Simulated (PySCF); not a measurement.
Isomers of C5H10ClNSi.

All values: PBE0/pcSseg-1 (PySCF) at GFN2-xTB geometries, gas phase, one conformer each.

**Question.** Rank by dipole moment, highest first.
A. `[H]/[N:6]=[C:5](\[C:2](=[CH2:1])[SiH2:3][Cl:4])[CH2:7][CH3:8]` with C1–C2–Si3–Cl4 -4°, C1–C2–C5–N6 -118°, C2–C5–C7–C8 63°
B. `[CH2:1]=[CH:2][CH2:3][Si@H:4]([Cl:5])/[N:6]=[CH:7]\[CH3:8]` with C1–C2–C3–Si4 109°, C2–C3–Si4–Cl5 -178°, C3–Si4–N6–C7 -113°
C. `[CH3:1][CH2:2][CH2:3][Si@@H:4]([Cl:5])[CH2:6][C:7]#[N:8]` with C1–C2–C3–Si4 180°, C2–C3–Si4–Cl5 64°, C3–Si4–C6–C7 61°
D. `[CH3:1][CH2:2][Si@@H:3]([C:4]#[N:5])[CH2:6][CH2:7][Cl:8]` with C1–C2–Si3–C4 -49°, C2–Si3–C6–C7 -169°, Si3–C6–C7–Cl8 -58°

**Answer.** D (4.34 D), B (3.31 D), C (2.67 D), A (1.17 D).

**Question.** Rank by HOMO–LUMO gap, lowest first.
A. `[CH3:1][CH2:2][CH2:3][Si@@H:4]([Cl:5])[CH2:6][C:7]#[N:8]` with C1–C2–C3–Si4 180°, C2–C3–Si4–Cl5 64°, C3–Si4–C6–C7 61°
B. `[H]/[N:6]=[C:5](\[C:2](=[CH2:1])[SiH2:3][Cl:4])[CH2:7][CH3:8]` with C1–C2–Si3–Cl4 -4°, C1–C2–C5–N6 -118°, C2–C5–C7–C8 63°
C. `[CH3:1][CH2:2][Si@@H:3]([C:4]#[N:5])[CH2:6][CH2:7][Cl:8]` with C1–C2–Si3–C4 -49°, C2–Si3–C6–C7 -169°, Si3–C6–C7–Cl8 -58°

**Answer.** B (6.33 eV), C (8.31 eV), A (8.85 eV).

**Question.** Rank by the highest IAO charge on any atom, highest value first.
A. `[CH3:1][CH2:2][Si@@H:3]([C:4]#[N:5])[CH2:6][CH2:7][Cl:8]` with C1–C2–Si3–C4 -49°, C2–Si3–C6–C7 -169°, Si3–C6–C7–Cl8 -58°
B. `[CH2:1]=[CH:2][CH2:3][Si@H:4]([Cl:5])/[N:6]=[CH:7]\[CH3:8]` with C1–C2–C3–Si4 109°, C2–C3–Si4–Cl5 -178°, C3–Si4–N6–C7 -113°
C. `[H]/[N:6]=[C:5](\[C:2](=[CH2:1])[SiH2:3][Cl:4])[CH2:7][CH3:8]` with C1–C2–Si3–Cl4 -4°, C1–C2–C5–N6 -118°, C2–C5–C7–C8 63°
D. `[CH3:1][CH2:2][CH2:3][Si@@H:4]([Cl:5])[CH2:6][C:7]#[N:8]` with C1–C2–C3–Si4 180°, C2–C3–Si4–Cl5 64°, C3–Si4–C6–C7 61°

**Answer.** B (+1.041 e), D (+0.961 e), A (+0.889 e), C (+0.801 e).

All values together:

| SMILES | μ (D) | HOMO (eV) | LUMO (eV) | lowest IAO charge (e) | highest IAO charge (e) | lowest Hirshfeld charge (e) | highest Hirshfeld charge (e) |
| --- | --- | --- | --- | --- | --- | --- | --- |
| [H]/N=C(/CC)C(=C)[SiH2]Cl | 1.17 | -7.42 | -1.09 | -0.450 (N) | +0.801 (Si) | -0.235 (N) | +0.342 (Si) |
| CC[Si@@H](C#N)CCCl | 4.34 | -8.59 | -0.28 | -0.538 (C) | +0.889 (Si) | -0.202 (N) | +0.398 (Si) |
| CCC[Si@@H](Cl)CC#N | 2.67 | -8.63 | 0.22 | -0.590 (C) | +0.961 (Si) | -0.238 (N) | +0.391 (Si) |
| C=CC[Si@H](Cl)/N=C\C | 3.31 | -7.09 | -0.88 | -0.557 (C/N) | +1.041 (Si) | -0.246 (N) | +0.378 (Si) |

Conformers: `[H]/[N:6]=[C:5](\[C:2](=[CH2:1])[SiH2:3][Cl:4])[CH2:7][CH3:8]` with C1–C2–Si3–Cl4 -4°, C1–C2–C5–N6 -118°, C2–C5–C7–C8 63°; `[CH3:1][CH2:2][Si@@H:3]([C:4]#[N:5])[CH2:6][CH2:7][Cl:8]` with C1–C2–Si3–C4 -49°, C2–Si3–C6–C7 -169°, Si3–C6–C7–Cl8 -58°; `[CH3:1][CH2:2][CH2:3][Si@@H:4]([Cl:5])[CH2:6][C:7]#[N:8]` with C1–C2–C3–Si4 180°, C2–C3–Si4–Cl5 64°, C3–Si4–C6–C7 61°; `[CH2:1]=[CH:2][CH2:3][Si@H:4]([Cl:5])/[N:6]=[CH:7]\[CH3:8]` with C1–C2–C3–Si4 109°, C2–C3–Si4–Cl5 -178°, C3–Si4–N6–C7 -113°.

Run times: 4 timed runs behind this (PBE0/pcSseg-1 NMR shielding; inputs of 18 atoms) needed 23 to 78 s of wall time each, on one thread of AMD EPYC 9R45 or Arm Neoverse N1. The hosts were shared with other jobs, which can slow a run.
